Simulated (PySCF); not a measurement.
Highest occupied level (eV) of eight silicon and germanium compounds: PBE beside CAM-B3LYP, computed with PySCF for isolated molecules in the bases named; differences from unrounded values. The eight are the first of their class met in an unordered collection, after screening for sound electronic states; none was chosen by its value. Each molecule has one DFT geometry for both levels.

| molecule | basis | CAM-B3LYP | PBE | difference |
|---|---|---|---|---|
| H₁₁NSi₄, SMILES [SiH3]N[SiH2][SiH2][SiH3] | def2-TZVP | -8.44 | -5.97 | 2.47 |
| GeCl4, SMILES [Cl][Ge]([Cl])([Cl])[Cl] | def2-TZVP | -11.04 | -8.20 | 2.84 |
| C2H8FNSi2, SMILES [SiH2](F)[Si@@H](N)C=C | def2-TZVP | -8.63 | -6.05 | 2.59 |
| ClGe₂H₅, SMILES [GeH3][GeH2][Cl] | def2-TZVPD | -9.37 | -6.94 | 2.42 |
| C2H4F2Si, SMILES C(/F)=C(/[SiH3])F | def2-TZVP | -8.93 | -6.24 | 2.69 |
| Ge(Cl)(Me)(OH)2 (CH5ClGeO2), SMILES [CH3][Ge]([OH])([OH])[Cl] | def2-TZVP | -10.31 | -7.23 | 3.08 |
| C₂H₁₃NSi₃, SMILES C[SiH](C)N[SiH2][SiH3] | def2-TZVP | -8.38 | -5.81 | 2.57 |
| C3H7FSi, SMILES F[C@H]1C[C@@H]1[SiH3] | def2-TZVP | -9.56 | -6.75 | 2.81 |

PBE lies below CAM-B3LYP in 0 and above it in 8 of the eight; the mean signed difference is 2.68 and the largest 3.08 eV.
